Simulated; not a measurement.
`[CH3][InH][SH]` and `[CH3][In]([SH])[SH]` differ in one atom or group.

PBE0-D4/def2-TZVP geometries, multiplicity 1. Each molecule was computed in one conformer, which needn't be the lowest.

Elements past krypton have def2 core potentials.

```tsv
property	`[CH3][InH][SH]`
size of the dipole moment (ωB97M-V/def2-TZVPP) / D	2.38
HOMO energy (PBE/def2-TZVPP) / eV	-6.08
HOMO energy (PBE0/def2-TZVPP) / eV	-7.23
HOMO–LUMO gap (ωB97M-V/def2-TZVPP) / eV	9.55
HOMO–LUMO gap (B3LYP/def2-TZVPP) / eV	5.40
LUMO energy (B3LYP/def2-TZVPP) / eV	-1.59
```

Give the same properties after the change, and the shifts. (Estimate.)

The calculation gave: 
```tsv
property	`[CH3][In]([SH])[SH]`	shift
size of the dipole moment (ωB97M-V/def2-TZVPP) / D	2.39	0.01
HOMO energy (PBE/def2-TZVPP) / eV	-6.04	0.04
HOMO energy (PBE0/def2-TZVPP) / eV	-7.23	0.00
HOMO–LUMO gap (ωB97M-V/def2-TZVPP) / eV	9.87	0.32
HOMO–LUMO gap (B3LYP/def2-TZVPP) / eV	5.70	0.30
LUMO energy (B3LYP/def2-TZVPP) / eV	-1.27	0.32
```

Dipoles are sizes alone; their direction can turn.

B3LYP here is the variant with VWN-RPA as its local correlation; programs differ in this.

Positive LUMOs are unbound, so they and the gaps depend on the basis.

Wall times of runs on species here (8 to 9 atoms): PBE0-D4/def2-TZVPP single point (2 runs), 2.6 to 3.8 s each; PBE0-D4/def2-TZVP vibrational analysis (2 runs), 99 s to 2.8 min each. They ran on 2 to 4 threads of Intel Xeon Platinum 8375C (where recorded). Some hosts were shared with other jobs. The program was a development build.
